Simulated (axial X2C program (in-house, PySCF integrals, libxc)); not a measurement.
**Curves of CfCN⁺ from open-shell CI on f10 s0**

Calculated with an in-house all-electron X2C program for linear molecules (integrals from PySCF): two-component X2C with atomic mean-field Coulomb and Gaunt terms, basis Cf dyall-v3z, C dyall-v3z, N dyall-v3z (cores contracted in-house). Orbitals come from Hartree–Fock averaged over the configuration Cf f10 s0; CI then distributes these electrons over the f, s shells of Cf.

Scan along the Cf–C bond with CN moving as one mass, its bond held at 1.160 Å; masses Cf 251.080 u, C 12.000 u, N 14.003 u. Energies in cm⁻¹ from the lowest point; levels are followed by energy order within each Ω. Lowest level at 2.389 Å: 100% f10.

| R (Å) | (1)Ω=8 | (1)Ω=7 | (1)Ω=6 | (1)Ω=5 | (1)Ω=4 |
| --- | --- | --- | --- | --- | --- |
| 2.222 | 1529 | 1829 | 1929 | 1962 | 2004 |
| 2.305 | 367 | 651 | 759 | 804 | 852 |
| 2.389 | 0 | 267 | 378 | 433 | 485 |
| 2.485 | 337 | 584 | 696 | 757 | 811 |
| 2.580 | 1256 | 1484 | 1594 | 1658 | 1714 |
| 2.688 | 2801 | 3007 | 3114 | 3180 | 3235 |
| 2.819 | 5140 | 5322 | 5423 | 5489 | 5543 |

**Question.** Fit the curves (1)Ω=8, (1)Ω=7, (1)Ω=6, (1)Ω=5, (1)Ω=4 near their minima.

**Answer.** From the open-shell CI curves, Te from the lowest:

```
 level  Te (cm⁻¹)  Re (Å)  ωe (cm⁻¹)
(1)Ω=8          0   2.393      353.0
(1)Ω=7        266   2.395      351.5
(1)Ω=6        378   2.395      350.9
(1)Ω=5        433   2.394      350.6
(1)Ω=4        484   2.393      350.3
```

Without dynamic correlation distances can be off by several hundredths of an Å (long for ionic bonds, short for multiple bonds) and the wavenumbers are rough.

The 5 lowest curves are shown; the next is (1)Ω=3, from 547 cm⁻¹.

Dynamic correlation is missing, so gaps between terms are too wide and other configurations may lie lower; the lowest level listed is that of this model, not necessarily the ground state. At most 4 roots were kept for each Ω > 0 (twice that for Ω = 0) within 2.2 eV of the lowest, so higher up levels can be missing between those listed; levels with Ω > 0 are doubly degenerate and listed once, Ω = 0 levels singly. States that fill the shells left empty in the average are placed too high. The molecule was held linear; bending was not examined.

Run times: 9 timed runs behind this (inputs of 3 atoms) took 4.1 to 80 s of wall time each (median 5.5 s), on one thread of Arm Neoverse V1. The hosts were shared, so the times are rough.
